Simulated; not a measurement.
The same redistribution along the group V, Nb, Ta.

Calculated with an electronic-structure code (gas phase, PBE0-D4/def2-TZVP geometries, no zero-point term in ΔE). CCSD(T)/CBS is the MP2 limit (def2-TZVPP, def2-QZVPP) plus CCSD(T) − MP2 in def2-TZVPP, frozen cores. Functionals use def2-TZVPP. def2 core potentials past Kr. For Nb, Ta, V outer-core shells are correlated without core-valence functions, which leaves a few kJ/mol of doubt a bond. Scalar relativity is left out up to krypton. Each species was taken in one conformer, which may not be the lowest.

```csv
reaction,CCSD(T)/CBS(def2) (kcal/mol)
`[NH2][V](=[O])([OH])[OH]` + `O[Si]1(F)C=N1` → `[O]=[V]([OH])([OH])[OH]` + `N[Si]1(F)C=N1`,-6.8
`[NH2][Nb](=[O])([OH])[OH]` + `O[Si]1(F)C=N1` → `[O]=[Nb]([OH])([OH])[OH]` + `N[Si]1(F)C=N1`,-8.3
`[NH2][Ta](=[O])([OH])[OH]` + `O[Si]1(F)C=N1` → `[O]=[Ta]([OH])([OH])[OH]` + `N[Si]1(F)C=N1`,?
```

(1) Fill in the missing values. (Estimate.)

Largest T1 diagnostic: 0.033, for `[NH2][V](=[O])([OH])[OH]`, so its coupled-cluster energy is less sure.

Results:

(1) Computed: `[NH2][Ta](=[O])([OH])[OH]` + `O[Si]1(F)C=N1` → `[O]=[Ta]([OH])([OH])[OH]` + `N[Si]1(F)C=N1`: +3.4 kcal/mol.

Wall times of runs on species here: CCSD(T)/def2-TZVPP single point (8 runs), 12 s to 4.4 min each. They ran on 2 to 4 threads of various Arm Neoverse and Intel Xeon processors (where recorded), plus one NVIDIA H100 GPU for one of the runs. Some shared hosts and GPUs; development build.
